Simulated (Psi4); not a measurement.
Intended: pyrrole (C4H5N), singlet, geometry from GFN2-xTB, Psi4 1.11 with MP2/STO-3G.

The Psi4 input:
```
memory 2 GB

molecule {
0 1
  H     0.02331855   -0.00569419    2.12133513
  N     0.01225989   -0.00299376    1.11530690
  C    -0.00104268    1.10746771    0.33287593
  C     0.00829435   -1.10923850    0.32682311
  C    -0.01369937    0.70723215   -0.97433836
  C    -0.00776355   -0.70199109   -0.97818631
  H    -0.00054049    2.09153871    0.75876769
  H     0.01709616   -2.09558146    0.74733455
  H    -0.02586159    1.34596924   -1.83515419
  H    -0.01456440   -1.33609757   -1.84247771
}

set basis sto-3g

energy('m2')
print_variables()
```

The log (banner, timings and long lists left out):

```
Traceback (most recent call last):
  File "psi4", line 375, in <module>
  File "<string>", line 30, in <module>
  File "site-packages/psi4/driver/driver.py", line 461, in energy
  File "site-packages/psi4/driver/task_planner.py", line 255, in task_planner
  File "site-packages/psi4/driver/driver_util.py", line 222, in negotiate_derivative_type
  File "site-packages/psi4/driver/driver_util.py", line 358, in highest_analytic_derivative_available

psi4.driver.p4util.exceptions.MissingMethodError: Method=m2 is not available for any derivative level. Did you mean? hf ep2 mp2 omp2 mp3 cc2 mp4 ci2 mp5 mp6 mp7 mp8 mp9 mp12 mp20 mp21 mp22 mp23 mp24 mp25 mp26 mp27 mp28 mp29 mp32 mp42 mp52 mp62 mp72 mp82 mp92 kt2 th2 n12 ms0 ms1 ms2 mvs ms2h m05 m06 m11 bmk mp2d g2

Printing out the relevant lines from the Psithon --> Python processed input file:
      H    -0.02586159    1.34596924   -1.83515419
      H    -0.01456440   -1.33609757   -1.84247771
    """)
    core.IO.set_default_namespace("")
    core.set_global_option("BASIS", "sto-3g")
--> energy('m2')
    print_variables()

!----------------------------------------------------------------------------------!
!                                                                                  !
!  Method=m2 is not available for any derivative level. Did you mean? hf ep2 mp2   !
!     omp2 mp3 cc2 mp4 ci2 mp5 mp6 mp7 mp8 mp9 mp12 mp20 mp21 mp22 mp23 mp24 mp25  !
!     mp26 mp27 mp28 mp29 mp32 mp42 mp52 mp62 mp72 mp82 mp92 kt2 th2 n12 ms0 ms1   !
!     ms2 mvs ms2h m05 m06 m11 bmk mp2d g2                                         !
!                                                                                  !
!----------------------------------------------------------------------------------!
```

### Question
What went wrong, and how is it mended?

### Answer
The method is misspelt. The program stops before any SCF cycle: `psi4.driver.p4util.exceptions.MissingMethodError: Method=m2 is not available for any derivative level. Did you mean? hf ep2 mp2 omp2 mp3 cc2 mp4 ci2 mp5 mp6 mp7 mp8 mp9 mp12 mp20 mp21 mp22 mp23 mp24 mp25 mp26 mp27 mp28 mp29 mp32 mp42 mp52 mp62 mp72 mp82 mp92 k`. Mend: mp2.
```diff
-energy('m2')
+energy('mp2')
 print_variables()
```
The mended run converges to -206.50966 Eh.
